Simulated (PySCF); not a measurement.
## Substituent chemical shifts

Parent skeleton `[CH3:1][CH2:2][S:3][CH2:4][CH3:5]`; one hydrogen on atom 1 is replaced by X. Hydrogens on one atom are averaged.

[PySCF 2.14.0 with density-fitted response routines: geometry: GFN2-xTB; NMR shieldings at PBE0/pcSseg-1/GIAO; non-relativistic Hamiltonian; equivalent nuclei averaged; one conformer; no solvent model]

References, each an isolated molecule treated in the same way: ¹³C (186.93 ppm) and ¹H (31.72 ppm) against TMS; CS2 for ³³S (503.73 ppm).

Parent (X = H): C1 17.5, C2 29.7, S3 33.9, C4 29.7, C5 17.5, H(C1) 1.26, H(C2) 2.37, H(C4) 2.37, H(C5) 1.26 ppm. Effects are Δδ = δ(X) − δ(H), positive for deshielding.

Q: Give Δδ (ppm) for X = SCF3, CH2F, isopropenyl, cBu.

A: 
```
          X          SMILES     C1    C2     S3    C4    C5  H(C1)  H(C2)  H(C4)  H(C5)
       SCF3  CCSCCSC(F)(F)F  +28.5  +2.2  +13.0  +4.2  -0.9  +2.13  +0.41  +0.85  +0.08
       CH2F         CCSCCCF  +17.8  +0.1  -14.1  -1.4  -2.1  +0.48  +0.23  +0.15  +0.06
isopropenyl     C=C(C)CCSCC  +25.6  +3.2   -8.9  -1.9  -2.3  +1.00  +0.16  +0.15  +0.03
        cBu     CCSCCC1CCC1  +19.1  -0.4  -47.1  -3.3  -2.4  +0.21  +0.13  -0.01  -0.03
```

Q: Which position responds most, and to which substituents?

A: S3: from -47.1 ppm with cBu to +13.0 ppm with SCF3.

Timing: 5 timed runs behind this (PBE0/pcSseg-1 NMR shielding; inputs of 15 to 25 atoms) took 12 to 88 s of wall time each (median 34 s), on one thread of Arm Neoverse V1 or Intel Xeon 6975P-C (where recorded). Some hosts were shared, so the times are rough.
